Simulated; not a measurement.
# A barrier at the coupled-cluster level

Start structure (BPNH7O2, closed shell), relaxed at PBE0-D4/def2-TZVP:

```json
{"atom": "B1", "x (Å)": "0.5331", "y (Å)": "-1.1181", "z (Å)": "-0.0922"}
{"atom": "N2", "x (Å)": "1.2352", "y (Å)": "-2.3325", "z (Å)": "0.0783"}
{"atom": "O3", "x (Å)": "0.4663", "y (Å)": "-0.1414", "z (Å)": "0.8867"}
{"atom": "O4", "x (Å)": "-0.1093", "y (Å)": "-0.8940", "z (Å)": "-1.2759"}
{"atom": "H5", "x (Å)": "-0.2019", "y (Å)": "2.9055", "z (Å)": "0.0786"}
{"atom": "P6", "x (Å)": "-1.3195", "y (Å)": "2.1994", "z (Å)": "-0.4270"}
{"atom": "H7", "x (Å)": "1.2609", "y (Å)": "-3.0181", "z (Å)": "-0.6542"}
{"atom": "H8", "x (Å)": "1.7358", "y (Å)": "-2.5950", "z (Å)": "0.9056"}
{"atom": "H9", "x (Å)": "0.9369", "y (Å)": "-0.3608", "z (Å)": "1.6910"}
{"atom": "H10", "x (Å)": "-0.5545", "y (Å)": "-0.0366", "z (Å)": "-1.2867"}
{"atom": "H11", "x (Å)": "-1.9243", "y (Å)": "2.0235", "z (Å)": "0.8405"}
{"atom": "H12", "x (Å)": "-2.0587", "y (Å)": "3.3683", "z (Å)": "-0.7447"}
```

The step: BNH₄O₂ ([NH2][B]([OH])[OH]) + PH₃ → BPH₄O₂ ([OH][B]([OH])[PH2]) + NH₃ (still joined by a long B–N bond); bonds formed: B1–P6, N2–H5; bonds broken: H5–P6; bonds weakened to dative contacts: B1–N2. Program: an electronic-structure code. Basis: def2-TZVPP and def2-QZVPP. Cores are frozen in the correlated methods. Extrapolation: Hartree–Fock as exp(−7.88 √X), correlation as X^−2.97. Energies below are by CCSD(T) at an estimated basis limit (MP2 extrapolated from triple and quadruple zeta, plus CCSD(T) − MP2 in triple zeta).

(1) What are the electronic barrier and the energy of the step, from the start structure to the end structure? (To be estimated.)

T1 diagnostic: at most 0.014.

## Answers

(1) The calculation gives: Barrier 49.00 kcal/mol; step energy 18.36 kcal/mol (uphill); reverse barrier, their difference, 30.64 kcal/mol. Barrier and step energy count from the start structure, the reverse barrier from the end structure.

The saddle point: One imaginary mode of 766i cm⁻¹.
| pair | start (Å) | saddle (Å) | end (Å) |
| --- | --- | --- | --- |
| B1–P6 | 3.81 | 2.77 | 2.01 |
| N2–H5 | 5.43 | 1.14 | 1.01 |
| B1–N2 | 1.41 | 1.55 | 1.66 |
| H5–P6 | 1.42 | 2.03 | 3.10 |

Zero-point energy (harmonic, PBE0-D4): ZPE is 54.21 kcal/mol at the start and 53.25 kcal/mol at the saddle, so the barrier goes from 49.00 to 48.04 kcal/mol.

Labels in which every atom is bracketed show which atoms are joined, not bond orders.

For scale, one of the runs: CCSD(T)/def2-TZVPP, 264 basis functions, launched by `dft run in.yaml --threads 8 --pin off --events-out ev --progress --plain --max-ram 19148MiB`. Hardware: 8 CPU threads of a Oxide Virtual Turin-like, shared host. Wall time 75 s; peak host memory 6.7 GiB.
